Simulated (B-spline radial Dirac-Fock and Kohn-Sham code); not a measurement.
## Cm⁵⁺: non-radiative channels of the 4p3/2 vacancy

System: the Cm⁵⁺ ion in the configuration [Rn] 5f5.

The computed values come from a B-spline atomic structure program: independent-particle rates on relativistic LDA orbitals of the hole state (multipoles up to L = 3, Coulomb Auger matrix elements, transition energies from Dirac-Fock). Kinetic energies are configuration averages from the vacuum level; the two-hole energies are estimated from single-hole states.

```tsv
transition	kinetic energy (eV)	width (meV)	share (%)
N3-N5O3	2.45	1430	16.2
N3-N4O4	64.82	200	2.3
N3-N4O5	75.85	297	3.4
N3-N5O4	117.8	1280	14.5
N3-N5O5	129.8	1540	17.4
N3-N4P3	193.5	80.1	0.9
N3-N5P1	203.9	259	2.9
N3-N5P2	231.1	246	2.8
N3-N6O1	233.6	99.3	1.1
N3-N5P3	247.1	241	2.7
N3-N7O1	247.6	234	2.6
N3-N5O6	252.0	71.2	0.8
N3-N5O7	253.7	92.7	1.0
N3-N7O2	323.6	180	2.0
N3-N6O3	384.8	539	6.1
N3-N7O3	398.9	655	7.4
N3-N6O5	512.0	81.8	0.9
N3-N7O5	526.1	112	1.3
N3-O2O3	563.1	58.9	0.7
N3-N6P3	629.6	66.2	0.7
N3-O3O3	636.3	74.6	0.8
N3-N7P3	643.6	81.1	0.9
N3-O3O4	751.2	92.1	1.0
N3-O3O5	763.9	123	1.4
```

Coster-Kronig rates are the weakest part of this model and often come out 1.5 to 2.5 times too large. Channels within a few eV of threshold rest on estimated energies and may be closed in reality. The listed channels hold 92 % of the non-radiative rate. Summed by principal shells, of 8.86 eV in all: NNO 79.2 %, NNP 12.9 %, NOO 6.0 %, NOP 1.2 %, NNN 0.7 %.
